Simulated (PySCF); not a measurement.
F$_{4}$Hf, septet, geometry from GFN2-xTB of the parent state (nearly square-planar here, whereas the true molecule is tetrahedral) (a highly excited spin state: the ground state is a closed-shell singlet) (core potentials on Hf).

Here is a job for PySCF.
```python
from pyscf import gto, scf, dft

mol = gto.M(
    atom='''
Hf   -0.016864    0.002519   -0.000394
F     0.409162    1.233944   -1.338766
F    -0.030610   -1.290481    1.347608
F    -0.291788   -1.320995   -1.289126
F     0.048147    1.357384    1.283435
''',
    basis='def2-svp',
    ecp={'Hf': 'def2-svp'},
    charge=0,
    spin=6,
    verbose=4,
)

mf = dft.UKS(mol)
mf.xc = 'm062x'
mf.kernel()
```

Q: Give the nuclear repulsion energy at the level PySCF with M062X/def2-SVP.

A: 210.1368 Eh

Q: Estimate the number of basis functions that M062X/def2-SVP returns for this input.

A: 88

Q: Estimate the energy of the highest occupied alpha-spin orbital that M062X/def2-SVP returns for this input.

A: -2.83 eV

Q: Predict the total energy from M062X/def2-SVP.

A: -446.0955 Eh

These values belong to the state on which the SCF converged, which isn't shown to be the lowest septet.

Q: Roughly what does it cost on one core?

A: about 80 core-seconds (a rough figure).
